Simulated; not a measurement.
## One elementary step

Start structure (CH₅GaS, singlet), relaxed at PBE0-D4/def2-TZVP:

```
8
angstrom
Ga -0.0313 -0.4622 -0.4720
H -0.5107 -0.9510 -1.8797
S 1.1692 -1.8849 0.7164
H 1.1420 -2.8628 -0.2029
C -0.3849 1.2809 0.3474
H 0.0661 1.3584 1.3368
H -1.4619 1.4417 0.4378
H 0.0118 2.0799 -0.2838
```

The step: CH₅GaS ([CH3][GaH][SH]) → CH₃GaS ([CH3][Ga][S]) + H₂; bonds formed: H2–H4; bonds broken: Ga1–H2, S3–H4. Program: an electronic-structure code. Basis: def2-TZVPP and def2-QZVPP. Cores are frozen in the correlated methods. Filled d shells of the heavier atoms are correlated. The def2 sets are not built for correlating such inner shells, so the correlated values are less sure here. Extrapolation: Hartree–Fock as exp(−7.88 √X), correlation as X^−2.97. Energies below are by CCSD(T) at an estimated basis limit (MP2 extrapolated from triple and quadruple zeta, plus CCSD(T) − MP2 in triple zeta).

Q: What are the electronic barrier and the energy of the step, from the start structure to the end structure? (An estimate is asked for; the value comes from the calculation.)

A: The calculation gives: Barrier 2.075 eV; step energy 0.765 eV (uphill); reverse barrier, their difference, 1.310 eV. Barrier and step energy count from the start structure, the reverse barrier from the end structure.

The saddle point: One imaginary mode of 1400i cm⁻¹.
```
  pair  start (Å)  saddle (Å)  end (Å)
 H2–H4       3.03        1.04     0.75
Ga1–H2       1.57        1.84     3.35
 S3–H4       1.34        1.76     3.62
```

Zero-point energy (harmonic, PBE0-D4): ZPE is 1.414 eV at the start and 1.329 eV at the saddle, so the barrier goes from 2.075 to 1.989 eV.

No T1 diagnostic of these runs exceeds 0.016.

Labels in which every atom is bracketed show which atoms are joined, not bond orders.

For scale, one of the runs: CCSD(T)/def2-TZVPP, 191 basis functions (an equivalent command: `dft run in.yaml --threads 4`). Time: 40 s of wall clock on 4 CPU threads; the host was shared. Peak host memory: 2 GiB.
